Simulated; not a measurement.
Results of a calculation; reference values are marked as such.
Problem. Bk+, 96 electrons, occupied as [Rn] 5f9 6f1 (not the ground configuration). Level of theory: scalar-relativistic Kohn-Sham, PBE, spin-polarised, spherical densities, point nucleus; open shells are filled with parallel spins first (spin-orbit coupling, left out, can overturn this in heavy ions) (a radial shooting solver on a logarithmic mesh with Libxc functionals). Some entries of the table are withheld. Estimate them.

| orbital | occ. | eigenvalue (Ry) | r(max) (bohr) |
|---|---|---|---|
| 1s down | 1 | -9729.926 | 0.007334 |
| 1s up | 1 | -9729.926 | 0.007334 |
| 2s up | 1 | -1857.568 | 0.04435 |
| 2s down | 1 | -1857.567 | 0.04435 |
| 2p up | 3 | -1510.330 | 0.03857 |
| 2p down | 3 | -1510.329 | 0.03857 |
| 3s up | 1 | -477.3945 | 0.1260 |
| 3s down | 1 | -477.3507 | 0.1260 |
| 3p up | 3 | -382.3084 | 0.1303 |
| 3p down | 3 | -382.2619 | 0.1303 |
| 3d up | 5 | -307.0699 | 0.1068 |
| 3d down | 5 | -307.0335 | 0.1068 |
| 4s up | 1 | -125.8605 | 0.2799 |
| 4s down | 1 | -125.8325 | 0.2800 |
| 4p up | 3 | -94.90262 | 0.3021 |
| 4p down | 3 | -94.87972 | 0.3021 |
| 4d up | 5 | -66.27270 | 0.3047 |
| 4d down | 5 | -66.24712 | 0.3047 |
| 4f up | 7 | -36.77768 | 0.2619 |
| 4f down | 7 | -36.73609 | 0.2620 |
| 5s up | 1 | -29.16050 | 0.5740 |
| 5s down | 1 | -29.02510 | 0.5734 |
| 5p up | 3 | -19.37999 | 0.6414 |
| 5p down | 3 | -19.20358 | 0.6403 |
| 5d up | 5 | (1) | (2) |
| 5d down | 5 | (3) | (4) |
| 6s up | 1 | -4.86389 | 1.210 |
| 6s down | 1 | -4.66710 | 1.213 |
| 6p up | 3 | -2.57954 | 1.466 |
| 6p down | 3 | -2.43682 | 1.479 |
| 5f up | 7 | -1.11803 | (5) |
| 5f down | 2 | -0.91368 | (6) |
| 6f up | 1 | -0.19216 | 7.911 |

Solution. 
(1) 5d up eigenvalue (Ry): -9.77323
(2) 5d up r(max) (bohr): 0.7183
(3) 5d down eigenvalue (Ry): -9.56254
(4) 5d down r(max) (bohr): 0.7165
(5) 5f up r(max) (bohr): 0.8978
(6) 5f down r(max) (bohr): 0.8970

The run behind this took 0.65 s (wall time) on one thread (processor not recorded).
